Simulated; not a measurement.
C$_{2}$H$_{5}$BClFO (`CCOB(F)Cl`). Total charge 0; spin multiplicity 1.

Z-matrix (Å, degrees):
```
C
C 1 1.508
H 1 1.092 2 110.9
H 1 1.092 2 109.9 3 -119.5
H 1 1.091 2 110.7 3 120.7
O 2 1.425 1 110.8 3 -64.1
H 2 1.091 1 111.0 3 178.7
H 2 1.093 1 111.1 3 58.1
B 6 1.333 2 125.0 1 91.7
F 9 1.320 6 118.6 2 -178.6
Cl 9 1.767 6 123.8 2 1.6
```

Task: What are the harmonic wavenumbers in cm⁻¹ at PBE0-D4/def2-TZVP (finite differences of forces, unscaled)? (An estimate is asked.)

Result: Computed: 52, 111, 194, 267, 361, 411, 481, 595, 627, 810, 916, 1081, 1127, 1177, 1259, 1329, 1387, 1412, 1478, 1482, 1491, 1530, 3057, 3071, 3114, 3137, 3146.

Task: Is this a minimum?

Result: Yes, all 27 modes are real.

Task: Give the ideal-gas thermochemistry at 298.15 K and 1 bar (rigid rotor, harmonic oscillator; point group C1, symmetry number 1).

Result: Zero-point energy 210.0 kJ/mol; H(298) − E = 230.4 kJ/mol; entropy 350.7 J/(mol·K), of which translation 167.5, rotation 116.0, vibration 67.2; G(298) − E = 125.9 kJ/mol. Modes under 100 cm⁻¹ are hindered rotations or soft bends, so the harmonic entropy is rough.

Task: And at 400, 500, 600, 800 and 1000 K?

Result: 
```csv
T (K),H − E (kJ/mol),S (J/mol/K),G − E (kJ/mol)
400,242.0,383.8,88.4
500,255.3,413.4,48.6
600,270.3,440.7,5.8
800,304.3,489.4,-87.3
1000,342.3,531.8,-189.5
```

Wall-clock times of runs on this molecule (11 atoms): PBE0-D4/def2-TZVP relaxation, 32 s; PBE0-D4/def2-TZVP vibrational analysis, 2.6 min. They ran on 4 threads of AMD EPYC 7B13. The hosts were shared, and the program was a development build.
